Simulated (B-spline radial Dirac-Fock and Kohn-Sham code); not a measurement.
# Th³⁺: non-radiative channels of the L2 vacancy

System: Th³⁺, 1s2 2s2 2p6 3s2 3p6 3d10 4s2 4p6 4d10 4f14 5s2 5p6 5d10 5f1 6s2 6p6.

Level of theory: independent-particle rates on relativistic LDA orbitals of the hole state (multipoles up to L = 3, Coulomb Auger matrix elements, transition energies from Dirac-Fock); an atomic code on a B-spline grid. Kinetic energies are configuration averages from the vacuum level; the two-hole energies are estimated from single-hole states.

```
transition  kinetic energy (eV)  width (meV)  share (%)
   L2-L3N2               2131.2          241        6.1
   L2-L3N4               2594.8          275        7.0
   L2-L3N5               2635.2         68.7        1.7
   L2-M1M2               9556.7          134        3.4
   L2-M2M2               9889.1          131        3.3
   L2-M2M3              10688.1          335        8.5
   L2-M2M4              11249.1          155        3.9
   L2-M2M5              11398.1          231        5.9
   L2-M3M4              12029.7          187        4.8
   L2-M4M4              12580.0          137        3.5
   L2-M4M5              12738.5          560       14.3
   L2-M2N2              13603.1         55.9        1.4
   L2-M2N3              13808.3         83.5        2.1
   L2-M3N2              14385.0         56.5        1.4
   L2-M4N5              15445.2          123        3.1
   L2-M5N4              15565.2         90.0        2.3
```

The listed channels hold 73 % of the non-radiative rate. Summed by principal shells, of 3.93 eV in all: LMM 49.7 %, LMN 21.3 %, LLN 17.7 %, LMO 4.1 %, LLO 3.4 %, LNN 2.2 %.

Values without a named source are computed, but for edge energies of neutral atoms, which are taken from tables.
